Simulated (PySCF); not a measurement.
# Magnetic susceptibility: `C1=Cc2ccccc21`, C8H6

Molfile (atoms numbered from 1):
```
C8H6
     RDKit          3D

 14 15  0  0  0  0  0  0  0  0999 V2000
   -2.0846    0.7129    0.0896 C   0  0  0  0  0  0  0  0  0  0  0  0
   -2.1095   -0.5740   -0.2896 C   0  0  0  0  0  0  0  0  0  0  0  0
   -0.6060   -0.6632   -0.2317 C   0  0  0  0  0  0  0  0  0  0  0  0
    0.5149   -1.4002   -0.3845 C   0  0  0  0  0  0  0  0  0  0  0  0
    1.7313   -0.7134   -0.1127 C   0  0  0  0  0  0  0  0  0  0  0  0
    1.7566    0.5976    0.2738 C   0  0  0  0  0  0  0  0  0  0  0  0
    0.5682    1.3649    0.4297 C   0  0  0  0  0  0  0  0  0  0  0  0
   -0.5797    0.7029    0.1711 C   0  0  0  0  0  0  0  0  0  0  0  0
   -2.8253    1.4680    0.2704 H   0  0  0  0  0  0  0  0  0  0  0  0
   -2.8789   -1.2796   -0.5380 H   0  0  0  0  0  0  0  0  0  0  0  0
    0.5267   -2.4360   -0.6889 H   0  0  0  0  0  0  0  0  0  0  0  0
    2.6599   -1.2554   -0.2171 H   0  0  0  0  0  0  0  0  0  0  0  0
    2.7052    1.0758    0.4705 H   0  0  0  0  0  0  0  0  0  0  0  0
    0.6203    2.3991    0.7351 H   0  0  0  0  0  0  0  0  0  0  0  0
  1  2  2  0
  2  3  1  0
  3  4  2  0
  4  5  1  0
  5  6  2  0
  6  7  1  0
  7  8  2  0
  8  1  1  0
  8  3  1  0
  1  9  1  0
  2 10  1  0
  4 11  1  0
  5 12  1  0
  6 13  1  0
  7 14  1  0
M  END
```

Theory: PySCF 2.14.0, GIAO B3LYP/aug-pcSseg-1 magnetisability, rotational g tensor and spin-rotation constants, non-relativistic, gas phase. Geometry: GFN2-xTB.

(1) What are the magnetisability and the molar susceptibility?

(2) Split it along the inertial axes a, b, c into diamagnetic and paramagnetic parts about the centre of mass, with the quadrupole moment.

(3) And the rotational g tensor?

## Answers

(1) Isotropic -696 × 10⁻³⁰ J/T², or -41.9 × 10⁻⁶ cm³/mol; principal values -738, -704, -646 × 10⁻³⁰ J/T², anisotropy 81 × 10⁻³⁰ J/T² (root of half the summed squared differences of the principal values). The susceptibility is in cgs units.

(2) 
```tsv
axis	χ (10⁻⁶ cm³/mol)	diamagnetic (10⁻⁶ cm³/mol)	paramagnetic (10⁻⁶ cm³/mol)	summed x² of all electrons (Å²)	quadrupole Θ (D Å)
a	-42.4	-344.2	301.8	137.2	+4.51
b	-38.9	-627.3	588.4	70.4	+5.07
c	-44.5	-880.8	836.4	10.7	-9.58
```
Anisotropies 2χaa − χbb − χcc = -1.4 and 2χbb − χaa − χcc = +9.1 × 10⁻⁶ cm³/mol. Θ is traceless in Buckingham's convention.

(3) 
```
axis  rotational constant (GHz)        g  nuclear part  electronic part
   a                     4.8604  -0.0905        0.5986          -0.6891
   b                     2.2407  -0.0457        0.5737          -0.6194
   c                     1.5337  -0.0211        0.5815          -0.6026
```
Asymmetric top; isotopes 12C, 1H; no vibrational averaging.

Cost: the PySCF run behind this (14 atoms in its input) took 2 min (wall time) on one thread of Intel Xeon at 2.5 GHz, with a peak memory of 0.96 GiB. The host was shared, so the time is rough.
